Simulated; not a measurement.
Reactions of ClGaH2S, SMILES `[SH][GaH][Cl]`.

Computed with an electronic-structure code on PBE0-D4/def2-TZVP structures; ΔE is electronic, products minus reactants. CCSD(T)/CBS is the MP2 limit (def2-TZVPP, def2-QZVPP) plus CCSD(T) − MP2 in def2-TZVPP, frozen cores. This one scheme is used for every species, atoms too. No spin–orbit coupling; open shells (•) take unrestricted orbitals. For Ga, Se outer-core shells are correlated without core-valence functions, so the limit isn't a true one: a few kJ/mol of doubt a bond, and 10 to 20 or more in all where bonds break to atoms. Scalar relativity is left out up to krypton. One conformer a species, not always the lowest.

(1) Order these by ΔE at CCSD(T)/CBS, lowest first. (Best estimate.)
A. `[SH][GaH][Cl]` + `CCN` → `[Cl][GaH2]` + `NCCS`
B. `[SH][GaH][Cl]` + `O[SiH3]` → `[SiH3][O][GaH][SH]` + HCl
C. `[SH][GaH][Cl]` + H• → `[SH][Ga][Cl]`• + H₂
D. `[SH][GaH][Cl]` + `[OH]`• → `[SH][Ga][Cl]`• + H₂O
E. `[SH][GaH][Cl]` + `C[Si@H](O)N[Si@@H](O)F` → `[CH3][GaH][SH]` + `O[Si@H](F)N[Si@H](O)Cl`
F. `[SH][GaH][Cl]` + `CC(C)[O][Zn][Cl]` → `CC(C)[O][GaH][Cl]` + `[SH][Zn][Cl]`
G. `[SH][GaH][Cl]` + `C[Se][SiH2]O` → `C[Se][GaH][Cl]` + `O[SiH2]S`

Largest T1 diagnostic: 0.015, for `[SH][Ga][Cl]`•.

## Answers

(1) D (-41.4 kcal/mol), C (-24.9 kcal/mol), F (-7.5 kcal/mol), G (-4.8 kcal/mol), E (+4.5 kcal/mol), B (+9.7 kcal/mol), A (+34.2 kcal/mol).

Wall-clock times of runs on species here: PBE0-D4/def2-TZVP vibrational analysis (16 runs), 0.15 s to 5.4 min each. They ran on 2 to 4 threads of various AMD EPYC and Arm Neoverse processors (where recorded), plus one NVIDIA H100 GPU for 3 of the runs. Some shared hosts and GPUs; development build.
